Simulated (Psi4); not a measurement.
The aim was a calculation of Br$_{4}$Ti, singlet, at a GFN2-xTB geometry (such geometries of metal compounds can be far from the true shape) with M06-2X/STO-3G (Psi4 1.11).

Psi4 was given this input:
```
memory 2 GB

molecule {
0 1
Ti
Br 1 2.342646
Br 1 2.342646 1 109.471221
Br 1 2.342646 3 109.471221 2 -120.000000
Br 1 2.342646 3 109.471221 2 120.000000
}

set {
  basis sto-3g
}

energy('m06-2x')
print_variables()
```

Output, abridged:

```
Traceback (most recent call last):
  File "psi4", line 375, in <module>
  File "<string>", line 15, in <module>
  File "site-packages/psi4/driver/molutil.py", line 288, in geometry

RuntimeError:
Fatal Error: Atom used multiple times on line
The most recent 5 function calls were:

psi::PsiException::PsiException(std::__cxx11::basic_string<char, std::char_traits<char>, std::allocator<char> >, char const*, int)

Printing out the relevant lines from the Psithon --> Python processed input file:
    from psi4.driver.wrapper_database import database, db, DB_RGT, DB_RXN
    from psi4.driver.wrapper_autofrag import auto_fragments
    psi4_io = core.IOManager.shared_object()
    core.set_memory_bytes(2000000000)

--> geometry("""
    0 1
    Ti
    Br 1 2.342646
    Br 1 2.342646 1 109.471221
    Br 1 2.342646 3 109.471221 2 -120.000000

!----------------------------------------------------------------------------------!
!                                                                                  !
! Fatal Error: Atom used multiple times on line                                    !
! The most recent 5 function calls were:                                           !
! psi::PsiException::PsiException(std::__cxx11::basic_string<char,                 !
!     std::char_traits<char>, std::allocator<char> >, char const*, int)            !
!                                                                                  !
!----------------------------------------------------------------------------------!
```

Task: Why isn't this the intended calculation, and what should change?

Result: Row 3 names one atom for both the bond and the angle. The program stops before any SCF cycle: `Fatal Error: Atom used multiple times on line`. Mend: name two different atoms.
```diff
 Br 1 2.342646
-Br 1 2.342646 1 109.471221
+Br 1 2.342646 2 109.471221
 Br 1 2.342646 3 109.471221 2 -120.000000
```
The mended run converges to -11025.30066 Eh.
